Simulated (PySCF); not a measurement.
Problem. Give a GFN2-xTB geometry of `CCc1[c]cc(F)cc1` [radical]. (Doublet state.)

Solution. 
```xyz
17
C8H8F angstrom
C      2.520    0.377   -0.007
C      1.506   -0.646   -0.526
C      0.104   -0.155   -0.308
C     -0.603    0.545   -1.247
C     -1.860    1.046   -1.101
C     -2.472    0.821    0.129
F     -3.721    1.290    0.337
C     -1.825    0.128    1.135
C     -0.547   -0.353    0.914
H      3.533    0.020   -0.173
H      2.395    1.326   -0.522
H      2.379    0.545    1.058
H      1.671   -0.811   -1.592
H      1.649   -1.594   -0.004
H     -2.377    1.593   -1.874
H     -2.325   -0.031    2.077
H     -0.034   -0.896    1.695
```

Orientation and origin are arbitrary. Atoms count from 1 in this order. C5 (carbon bonded to 2 C and H) is planar (angles 123.5°, 120.3° and 116.2°, sum 360.0°, 0.00 Å off the plane of its three neighbours). C3 (carbon bonded to 3 C) is planar (angles 123.4°, 121.1° and 115.5°, sum 360.0°, 0.02 Å off the plane of its three neighbours). The C–C distances run from 1.361 Å (C4–C5, aromatic) to 1.530 Å (C1–C2, drawn single), a spread of 0.169 Å. Of the pairs four or more bonds apart, H14···H17 is among the closest relative to their van der Waals radii: 2.49 Å, 104 % of the sum of Bondi's values.

Bonds between heavy atoms (Å): C1–C2 1.530, C2–C3 1.502, C3–C4 1.369, C4–C5 1.361, C5–C6 1.392, C6–F7 1.350, C6–C8 1.383, C8–C9 1.382, C3–C9 1.399.

The geometry is computed with GFN2-xTB (gas phase). This method treats the open shell by occupation alone, without spin polarisation.

Not checked by GFN2-xTB frequencies. Torsions: C1–C2–C3–C4 93°.

One conformer stands for the species.

The calculation behind this (17 atoms in its input) took 86 s of wall time on one thread (processor not recorded).
